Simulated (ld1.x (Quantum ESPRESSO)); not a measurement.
cadmium: ultrasoft pseudisation with LDA (PZ), scalar-relativistic reference atom.

```
Element                 : cadmium (Cd)
Generator               : ld1.x (Quantum ESPRESSO) 7.5
Type                    : ultrasoft
Functional              : LDA (PZ)
Relativity              : scalar-relativistic
Frozen core             : [Ar] 3d10
Valence charge          : 20
Reference configuration : 4s2 4p6 4d10 5s1.5 5p0 (charge +0.5)
Partial waves           : 4s (bound): rcut 1.15, rcutus 1.35 bohr; 5s (bound): rcut 1.15, rcutus 1.35 bohr; 4p (bound): rcut 1.65, rcutus 1.90 bohr; 5p (bound, empty): rcut 1.65, rcutus 1.90 bohr; 4d (bound): rcut 1.30, rcutus 1.85 bohr; 4d channel at 0.35 Ry: rcut 1.30, rcutus 1.85 bohr
Local potential         : all-electron potential smoothed inside 1.20 bohr (lloc = -2)
Core correction         : a·sin(br)/r model core, default radius (core density twice the valence density)
Augmentation charge     : built from norm-conserving waves at rcut, not smoothed further
```

(1) Does this generation succeed?

Results:

(1) No. ld1.x (Quantum ESPRESSO) 7.5 stopped with "chargeps: negative rho": the pseudo-density turned negative during the self-consistent test, most likely because a state had been found with a wrong node count and its wave set to zero before. Before that it printed "Warning: n=2, l=1 expected 0 nodes, found 1".

Timing: the run behind this lasted 0.61 s of wall time on one thread (processor not recorded).
